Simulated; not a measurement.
The input (input.yaml):

```yaml
crystal:
  periodic: [false, false, false]
  atoms:
    - { symbol: Ta, position_ang: [0.0, 0.0, 0.0] }
    - { symbol: O, position_ang: [2.37, 0.0, 0.0] }
    - { symbol: H, position_ang: [2.7071, -0.5308, 0.7903] }
    - { symbol: Cl, position_ang: [0.0, 0.0, 2.47] }
    - { symbol: Cl, position_ang: [0.0, 0.0, -2.47] }
    - { symbol: "N", position_ang: [-1.08, 1.8706, 0.0] }
    - { symbol: H, position_ang: [-1.6414, 2.1584, 0.8518] }
    - { symbol: H, position_ang: [-1.0486, 2.5007, -0.8518] }
    - { symbol: Cl, position_ang: [-1.235, -2.139, 0.0] }
    - { symbol: F, position_ang: [0.7032, -1.8418, -1.0422] }
    - { symbol: H, position_ang: [1.8595, -1.1967, -0.6772] }
basis:
  gaussian: { orbitals: def2-SVP }
hamiltonian:
  xc: pbe
relax:
  f_tol: 0.15
  max_steps: 25
  restrain:
    - { distance: [0, 9], at: 3.13, k: 30.0 }
    - { distance: [10, 1], at: 2.21, k: 30.0 }
    - { distance: [0, 1], at: 2.02, k: 30.0 }
    - { distance: [10, 9], at: 0.92, k: 30.0 }
```

Run as:

```bash
$ dft run input.yaml --threads 4 --pin off --max-ram 5120MiB --backend cpu --events-out ev --progress --plain --runs-dir out
```

Hardware: 4 threads of Arm Neoverse V1 (shared host).

Q: Roughly how long does this run take, and how much memory?

A: 40 s, with a peak of 0.24 GiB, for 12 ionic steps.
